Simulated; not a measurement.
All-electron atom: neutral darmstadtium in [Rn] 5f14 6d8 7s2 (a chosen configuration; the ground configuration is not known).

Method: scalar-relativistic Kohn-Sham, LDA (Slater exchange, Perdew-Wang correlation), spin-unpolarised, spherical densities, finite nucleus; Fermi nuclear charge, rms radius 6.05 fm (estimated from 0.836 A^(1/3) + 0.57 fm); computed with a radial shooting solver on a logarithmic mesh with Libxc functionals.

Energy parts (hartree):
part                        energy
total                  -44653.3134
kinetic                 58150.9158
electron-nucleus      -118182.2262
Hartree                 16016.3985
exchange-correlation     -638.4015

Orbitals (lengths in bohr, moments of r in powers of bohr; <r^-3> diverges for s and p1/2):
\begin{tabular}{lrrrr}
orbital & occ. & eigenvalue (hartree) & <r^4> & <r^-3> \\ \hline
1s & 2 & -6717.356 & 7.004e-08 & - \\
2s & 2 & -1355.075 & 8.636e-06 & - \\
2p & 6 & -1032.085 & 0.00001010 & 106300 \\
3s & 2 & -361.1202 & 0.0003066 & - \\
3p & 6 & -274.7093 & 0.0004424 & 27750 \\
3d & 10 & -220.0421 & 0.0003551 & 2504 \\
4s & 2 & -101.8342 & 0.005751 & - \\
4p & 6 & -73.84630 & 0.009158 & 7986 \\
4d & 10 & -53.04812 & 0.01114 & 677.8 \\
4f & 14 & -33.42348 & 0.01027 & 158.9 \\
5s & 2 & -25.77319 & 0.08437 & - \\
5p & 6 & -16.48284 & 0.1528 & 2256 \\
5d & 10 & -8.97981 & 0.2676 & 167.3 \\
5f & 14 & -2.10978 & 0.7502 & 27.31 \\
6s & 2 & -4.41211 & 1.571 & - \\
6p & 6 & -1.99957 & 4.170 & 425.3 \\
6d & 8 & -0.25212 & 34.45 & 15.75 \\
7s & 2 & -0.32097 & 94.33 & - \\
7p & 0 & -0.04010 & 1267 & 19.32 \\
\end{tabular}

The highest occupied level is 6d at -6.860 eV. The density falls to 0.001 e/bohr^3 at r = 4.45 bohr. The electron density at the nucleus is 3.346e+07 e/bohr^3 (large components only).

Time and hardware: the calculation behind this took 0.27 s on one thread (processor not recorded).
